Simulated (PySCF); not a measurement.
AlHBr₂, SMILES [Br][AlH][Br]. Heavy atoms are numbered as in [AlH:1]([Br:3])[Br:4]. Hydrogens are named by the atom that carries them.

Coordinates come from a B3LYP-D3(BJ)/def2-SVP optimisation.

Computed with r2SCAN/def2-TZVPD (PySCF).

ESP charges are fitted to the potential on shells at 1.4 to 2.0 van der Waals radii. Atomic charges (e), one atom of each kind:

```csv
atom,ESP fit,IAO,meta-Löwdin
Al1 (AlH),0.57,0.77,___
H on Al1,-0.16,-0.20,___
Br3,-0.21,-0.28,___
```

### Question
Fill in the missing entries. (Estimate from the structure and the level; the computed values follow.)

### Answer

- Al1 (AlH), meta-Löwdin: 0.70
- H on Al1, meta-Löwdin: -0.14
- Br3, meta-Löwdin: -0.28
